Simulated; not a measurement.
Ligand exchange: Sn(CH3)(NH2) + C3H6S → Sn(CH3)(SH) + C3H7N

Species: Sn(CH3)(NH2), singlet; C3H6S (allyl mercaptan) `C=CCS`, singlet; Sn(CH3)(SH), singlet; C3H7N (allylamine) `C=CCN`, singlet. The partners trade NH2 for SH: Sn–NH2 and C–SH bonds give way to Sn–SH and C–NH2.

Shapes, held fixed at every level: PBE0-D4/def2-TZVP. Flexible molecules stand in one conformer, not always the lowest. Programs: an electronic-structure code. The zero-point and thermal change to 298 K, harmonic and unscaled (PBE0-D4/def2-TZVP), is +4.9 kJ/mol.

Question: Estimate ΔH(298 K) of this reaction.

Answer: The highest level, CCSD(T)/def2-TZVPP, gives ΔH(298 K) = -25.9 kJ/mol; the levels span -40.4 to -25.9. The column of differences is taken from that level and isn't an error. No measured value is set beside it here. For atoms past krypton def2 sets carry core potentials with scalar relativity. Correlated rows may include outer-core shells of Sn, which these sets cover unevenly. Core time is wall time times threads, on shared x86 and Arm servers, and rough.

```tsv
level	kind	ΔH(298 K) (kJ/mol)	less CCSD(T)/def2-TZVPP	core time (sum over the molecules)
SPW92/def2-TZVPP	LDA	-29.7	-3.8	7.3 s
PBE-D4/def2-TZVPP	GGA	-29.9	-4.0	14 s
r2SCAN-D4/def2-TZVPP	meta-GGA	-28.8	-2.9	23 s
PBE0-D4/def2-TZVPP	global hybrid	-33.9	-8.0	15 s
wB97X-V/def2-TZVPP	range-separated hybrid	-27.3	-1.4	40 s
CCSD(T)/def2-SVP	coupled cluster or CI	-38.2	-12.3	19 s
CCSD/def2-SVP	coupled cluster or CI	-40.4	-14.5	–
CCSD(T)/def2-TZVPP	coupled cluster or CI	-25.9	0.0	5.1 min
```

Run times: 32 timed runs behind this (inputs of 7 to 11 atoms) took 0.7 to 87 s of wall time each (median 2.8 s), on 2 threads (processor not recorded). For example: PBE0-D4/def2-TZVPP single point (4 runs), 1.5 to 2 s each; CCSD(T)/def2-SVP single point (4 runs), 1.8 to 2.8 s each; wB97X-V/def2-TZVPP single point (4 runs), 4 to 6 s each; PBE0-D4/def2-TZVP vibrational analysis (4 runs), 50 to 87 s each. The times give a sense of scale, and aren't a controlled comparison. The program was a development build.
